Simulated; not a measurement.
Ra XLV, 44 electrons, occupied as [Kr] 4d8. Method: scalar-relativistic Kohn-Sham, PBE, spin-unpolarised, spherical densities, point nucleus; computed with a radial shooting solver on a logarithmic mesh with Libxc functionals.

Radial electron density D(r) = 4 pi r^2 rho(r):

r (bohr)  D(r) (e/bohr)
0.002048          43.93
0.002327          50.83
0.002645          58.40
0.003006          66.59
0.003417          75.26
0.003883          84.22
0.004413          93.21
0.005016          101.9
0.005701          109.8
0.006479          116.5
0.007364          121.6
0.00837           124.7
0.009513          125.5
0.01081           124.1
0.01229           120.9
0.01397           116.7
0.01587           112.9
0.01804           110.8
0.0205            112.0
0.0233            117.5
0.02649           127.5
0.0301            140.7
0.03449           155.4
0.0392            166.3
0.04455           170.8
0.05063           167.4
0.05755           157.2
0.06541           144.6
0.07434           135.4
0.08449           134.6
0.09603           142.2
0.1091            152.7
0.124             156.9
0.141             147.3
0.1602            123.6
0.1821            94.51
0.207             72.18
0.2352            64.02
0.2674            67.13
0.3039            71.00
0.3454            66.19
0.3925            51.25
0.4461            32.15
0.5071            16.07
0.5763            6.297
0.655             1.891
0.7444           0.4227
0.8461          0.06789
0.9616         0.007535
1.093         0.0005525

D(r) has 4 maxima, at r = 0.00936, 0.0449, 0.122, 0.306 bohr, and minima at 0.0185, 0.0805, 0.239 bohr, inside which lie 1.85, 11.00, 29.15 electrons.

Time and hardware: the calculation behind this took 0.13 s (wall time) on one thread (processor not recorded).
